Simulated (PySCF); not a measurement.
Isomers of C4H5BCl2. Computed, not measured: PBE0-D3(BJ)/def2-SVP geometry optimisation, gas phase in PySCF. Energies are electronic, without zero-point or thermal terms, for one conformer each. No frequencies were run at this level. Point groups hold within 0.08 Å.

Problem. Order them by energy at this level, lowest first, and give relative energies in kcal/mol.
A. `[CH3:1][C:2]#[C:3][CH2:4][B:5]([Cl:6])[Cl:7]` with C3–C4–B5–Cl6 177°
B. `[Cl:1][BH:2]/[CH:3]=[C:4]1/[CH2:5][C@@H:6]1[Cl:7]` with Cl1–B2–C3–C4 6°
C. `CCC#CB(Cl)Cl`

Solution. C (0.0), A (5.4), B (42.8).

As drawn, the lowest has a C≡C bond, which the highest lacks; the highest has a three-membered ring and a C=C bond outside aromatic rings, which the lowest lacks.

| SMILES | E (Eh) | E rel (kcal/mol) | dipole (D) | point group | A, B, C (MHz) |
| --- | --- | --- | --- | --- | --- |
| CCC#CB(Cl)Cl | -1099.79329 | 0.0 | 3.10 | near Cs | 2820, 740.2, 590.9 |
| CC#CCB(Cl)Cl | -1099.78462 | 5.4 | 1.22 | – | 3602, 791.5, 654.4 |
| ClB/C=C1/C[C@@H]1Cl | -1099.72505 | 42.8 | 2.62 | C1 | 2491, 1308, 931.6 |

Run times: 3 timed runs behind this (PBE0-D3(BJ)/def2-SVP geometry optimisation; inputs of 12 atoms) needed 43 to 61 s of wall time each, on one thread of Arm Neoverse V1 or Arm Neoverse V2. The hosts were shared with other jobs, which can slow a run.
